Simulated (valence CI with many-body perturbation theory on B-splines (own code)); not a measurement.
# Fm³⁴⁺: magnetic and hyperfine properties of the levels

Computed by relativistic CI+MBPT: six valence electrons over a frozen Dirac-Fock core [Kr] 4d10 4f14, radial functions for each j: 9 s, 9 p, 8 d, 6 f, 3 g, 1 h, with the one-electron correlation potential Σ1, the two-electron term Σ2, the three-electron term Σ3, Breit, model QED; selected CI, second order for the rest, scaled by the run's own slope (own B-spline code, finite nucleus).

No measured spectrum was set against this ion. As an estimate, large intervals hold to a few tenths of a per cent, small ones and those within an open d or f shell to about a per cent. Among the levels kept, up to 320 cm⁻¹ of a level comes from second order outside the variational space, and about a tenth of that is noise between levels of different J, which matters for small intervals. The list stops below the first excitations out of the core.

A/g_I is the dipole constant over the nuclear g factor μ/I (μ in nuclear magnetons, uniformly magnetised nucleus), B/Q the quadrupole constant per barn. Both hold the static response of the core; the bare values leave it out. Large factors of s and p1/2 electrons are usually good to 5 to 10 %; those of open d and f shells near neutrality can be off by tens of per cent, and small factors of p3/2, d and f electrons come from cancelling terms and can be off by a factor of two or in sign, in half-filled shells by more. B is blank for J = 1/2, where it vanishes, and for nearly pure S terms. Energies count from the lowest level. Levels with J = 0 are left out.

Levels are named by their leading jj configuration (3d3/2^4 stands for four electrons in 3d with j = 3/2), which in mixed levels can hold well under half, so a name can repeat and another be missing.

```csv
Level,E (eV),g,A/g_I (MHz),A/g_I bare,B/Q (MHz/b),B/Q bare
(5s^2 5p1/2^2 5p3/2^2) J=2,0.00,1.339,44100,40500,8910,8540
(5s^2 5p1/2 5p3/2^3) J=1,119.31,1.499,-155000,-152000,-51900,-49500
(5s^2 5p1/2 5p3/2^3) J=2,122.37,1.155,244000,234000,-113000,-108000
(5s^2 5p1/2^2 5p3/2 5d3/2) J=2,128.14,1.048,34000,31600,-1990,-2000
(5s^2 5p1/2^2 5p3/2 5d3/2) J=1,130.58,1.121,28800,26400,-46000,-43300
(5s^2 5p1/2^2 5p3/2 5d3/2) J=3,130.93,1.100,32600,30200,108000,102000
(5s^2 5p1/2^2 5p3/2 5d5/2) J=4,150.49,1.258,20500,18800,110000,103000
(5s^2 5p1/2^2 5p3/2 5d5/2) J=2,153.06,1.248,20000,18800,-67500,-64600
(5s^2 5p1/2^2 5p3/2 5d5/2) J=3,160.51,1.204,18200,16900,-514,-1330
(5s^2 5p1/2^2 5p3/2 5d5/2) J=1,163.06,1.053,-23900,-21800,13200,12200
(5s 5p1/2^2 5p3/2^3) J=2,206.12,1.487,585000,561000,-102000,-97300
(5s 5p1/2^2 5p3/2^3) J=1,214.79,1.177,-481000,-465000,-37200,-35300
```

Cost: the run behind this took 7 min (wall time) on one thread of Intel Xeon at 2.3 GHz. The host was shared with other jobs, which can slow a run.
